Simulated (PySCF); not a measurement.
Structure problem from calculated spectra and properties.

Elements present: C, Cl, F and N. Monoisotopic mass: 134.9687 u.

* NMR, other nuclei: isotropic shieldings of nuclei other than C and H, by class: -63 (1 N), 220 (2 F), 475 (1 Cl) ppm [GIAO PBE0/pcSseg-1]
* 13C NMR: chemical shifts (computed TMS as zero) by class: 126.0 (1 C), 109.8 (1 C), 73.5 (1 C), 71.3 (1 C) ppm [GIAO PBE0/pcSseg-1]
* UV, first state: lowest singlet excitation: 4.96 eV (250 nm, f = 0.000) [TDDFT PBE0/def2-SVPD]
* Polarisability: 71.6 au [PBE0/def2-SVPD]
* Rotational structure: rotational constants A, B, C: 3.483, 0.812, 0.744 GHz [GFN2-xTB]
* Triplet: lowest triplet excitation (Tamm–Dancoff): 3.98 eV [TDA PBE0/def2-SVPD]
* UV, strongest line: among the 6 lowest singlet transitions: S5 at 6.44 eV (193 nm, f = 0.103) [TDDFT PBE0/def2-SVPD]
* Dipole: 1.55 D [PBE0/def2-SVPD]

Electronic properties: PySCF, gas phase, density fitting. Levels stand in brackets. NMR shifts are as computed; neighbouring signals can stand in another order in a measured spectrum. Geometry: GFN2-xTB; no solvent, vibrations or thermal averaging. Each NMR value is the plain mean over a class of atoms that symmetry, rotation or inversion makes alike.

Question: Which formula fits the mass and the elements?

Answer: C4ClF2N (calculated 134.9687). No other formula that holds each of these elements comes within 0.0003 u with a fitting electron parity and a possible valence count.

Question: Give a SMILES that accounts for the data.

Answer: Numbering: `[N:1]#[C:2][C:3]#[C:4][C:5]([F:6])([F:7])[Cl:8]`. Its formula, C4ClF2N, gives 4 degrees of unsaturation: 0 rings and 4 π bonds in the structure found. 4 carbons fall into 4 classes; from least to most shielded: CF2 carbon [C5] (126.0 ppm), nitrile carbon [C2] (109.8 ppm), alkyne carbon [C3] (73.5 ppm), alkyne carbon [C4] (71.3 ppm). The other shieldings belong to: -63 ppm, nitrile nitrogen [N1]; 220 ppm, fluorine of a CF2 group [F6/F7]; 475 ppm, chlorine on a fluorinated carbon [Cl8]. S1 is mainly HOMO→LUMO+1 (weight 0.73); the largest Löwdin shares of the orbital it empties are 0.26 on the chlorine on a fluorinated carbon, 0.23 on an alkyne carbon, 0.21 on an alkyne carbon and 0.17 on the nitrile nitrogen, of the orbital it fills 0.25 on an alkyne carbon, 0.22 on an alkyne carbon, 0.21 on the nitrile nitrogen and 0.16 on the nitrile carbon. The optimised geometry has point group Cs and is an asymmetric top. Structure: `ClC(F)(C#CC#N)F`. Computed isomers that give other values at the same levels: `N#C[C@@]1(F)C(F)=C1Cl` (13C chemical shifts (computed TMS as zero) by class: 146.0 (1 C), 117.0 (1 C), 100.6 (1 C), 72.1 (1 C) ppm). The assignments are read from this structure; whether some other isomer fits the data as well wasn't checked.

Wall time of the runs with 8 atoms in the input: PBE0/pcSseg-1 NMR shielding (2 runs), 8.5 to 13 s each; TDDFT PBE0/def2-SVPD, 11 s. They ran on one thread of AMD EPYC 9R14 or Arm Neoverse V1. The times give a sense of scale, and aren't a controlled comparison. The hosts were shared with other jobs.
